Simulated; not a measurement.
A set of 12 reactions (isomerisation), with CCSD(T)/CBS values in kJ/mol:

```tsv
reaction	ΔE
`[SeH][SiH]1BC1` → `B1[SiH2]C[Se]1`	-97.2
`N[SiH]1C[SiH2][SiH2]1` → `N[Si@@H]1[SiH2][C@H]1[SiH3]`	79.9
`FC1=CCN1` → `CC(F)=C=N`	-8.7
`C=C1CCC1` → `CC1=CC1C`	91.4
`CC=C1C=CC=C1` → `C1[C@H]2[C@@H]3[C@H]2[C@@H]2[C@H]1[C@H]32`	152.2
`C=NBC` → `BC(C)=N`	136.3
`NCC=C=O` → `COC=C=N`	116.5
`CC[O][InH2]` → `C[O][InH][CH3]`	-19.2
`CB1N[SiH2]1` → `[SiH3]N1BC1`	67.4
`C[SiH](C)[NH][AlH2]` → `C[SiH](N)[CH2][AlH2]`	99.3
`C[Si](F)(F)[SiH3]` → `F[SiH2]C(F)[SiH3]`	285.3
`[S][GeH2][Cl]`• → `[SH][GeH][Cl]`•	-31.6
```

Program: an electronic-structure code. Geometries: PBE0-D4/def2-TZVP. ΔE: electronic, gas phase. CBS: MP2 limit from def2 TZ/QZ plus the TZ coupled-cluster correction, frozen cores. DFT in def2-TZVPP. B3LYP here is the variant with VWN-RPA as its local correlation; programs differ in this. No spin–orbit coupling; open shells (•) take unrestricted orbitals. Elements past krypton have def2 core potentials. For Ge, In, Se outer-core shells are correlated without core-valence functions, which leaves a few kJ/mol of doubt a bond. Scalar relativity is left out up to krypton. Each species was taken in one conformer, which may not be the lowest. Close contacts that the SMILES don't draw, and that count in the energies: Se···Si 2.81 Å in `B1[SiH2]C[Se]1`.

(1) Give the mean, mean absolute and largest difference (level minus CCSD(T)/CBS, kJ/mol) for: r2SCAN-D4, PBE0-D4, ωB97X-V, B2PLYP, r2SCAN, B3LYP, HF/def2-TZVPP, MP2/def2-TZVPP, SCS-MP2/def2-TZVPP, CCSD/def2-TZVPP, MP2/def2-QZVPP, SCS-MP2/def2-QZVPP, MP2/CBS(def2), CCSD/CBS(def2). (Best estimate.)

The largest T1 diagnostic in the set is 0.016, for `CC[O][InH2]` (customary mark 0.02).

CCSD(T)/CBS is a level of theory with its own doubt, and the functionals carry their triple-zeta basis error, so these figures describe this set and don't rank the functionals.

Answers

(1) The calculation gave: 
| level | mean | mean absolute | largest |
| --- | --- | --- | --- |
| r2SCAN-D4 | 1.3 | 6.0 | 15.2 |
| PBE0-D4 | -0.4 | 8.2 | -31.0 |
| ωB97X-V | -4.0 | 6.3 | -42.8 |
| B2PLYP | 0.7 | 6.7 | 25.3 |
| r2SCAN | 1.3 | 6.0 | 15.6 |
| B3LYP | 1.2 | 11.3 | 42.9 |
| HF/def2-TZVPP | 1.5 | 13.5 | 37.8 |
| MP2/def2-TZVPP | -1.5 | 6.1 | -20.9 |
| SCS-MP2/def2-TZVPP | -2.2 | 4.4 | -9.8 |
| CCSD/def2-TZVPP | -0.5 | 3.2 | 8.5 |
| MP2/def2-QZVPP | -1.3 | 6.7 | -19.7 |
| SCS-MP2/def2-QZVPP | -2.0 | 4.2 | -9.9 |
| MP2/CBS(def2) | -1.2 | 7.0 | -19.3 |
| CCSD/CBS(def2) | -0.3 | 1.7 | -6.0 |

Wall-clock times of runs on species here (5 to 15 atoms): PBE0-D4/def2-TZVPP single point (24 runs), 1.2 to 16 s each on 2 to 4 threads, plus one NVIDIA H100 GPU for 2 of the runs; wB97X-V/def2-TZVPP single point (24 runs), 2.6 to 38 s each on 2 to 4 threads, plus one NVIDIA H100 GPU for 2 of the runs; PBE0-D4/def2-TZVP relaxation (24 runs), 14 to 83 s each on 2 to 4 threads, plus one NVIDIA H100 GPU for 2 of the runs; PBE0-D4/def2-TZVP vibrational analysis (18 runs), 61 s to 5.3 min each on 2 to 4 threads, plus one NVIDIA H100 GPU for 2 of the runs. They ran on various AMD EPYC, Arm Neoverse and Intel Xeon processors (where recorded). Some hosts and some GPUs were shared with other jobs. The program was a development build.
